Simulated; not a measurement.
Spin polarisation of the 5f2 shell in neutral protactinium. Start: [Rn] 5f(up 1, down 1) 6d(up 0.5, down 0.5) 7s2; electrons of 5f are moved from spin down to spin up, other shells keep equal spins. All-electron calculation, non-relativistic Kohn-Sham, BLYP, spin-polarised, spherical densities, point nucleus. Program: a radial shooting solver on a logarithmic mesh with Libxc functionals.

moment (Bohr magnetons)  E - E(0) (eV)  e(5f up) (eV)  e(5f down) (eV)  7s down minus up (eV)
0                                0.000         -8.193           -8.193                 0.000
0.5                             -0.035         -8.329           -8.050                  0.017
1                               -0.140         -8.459           -7.901                  0.034
1.5                             -0.314         -8.582           -7.746                  0.051
2                               -0.558         -8.699           -7.585                  0.068

At moment 2 the spin-polarisation energy is -0.558 eV and the 5f exchange splitting 1.114 eV, that is 0.557 eV per Bohr magneton; E = -I m^2/4 would give I = 0.558 eV.

Time and hardware: 5 timed runs behind this took 0.2 to 0.27 s of wall time each (median 0.21 s), on one thread (processor not recorded).
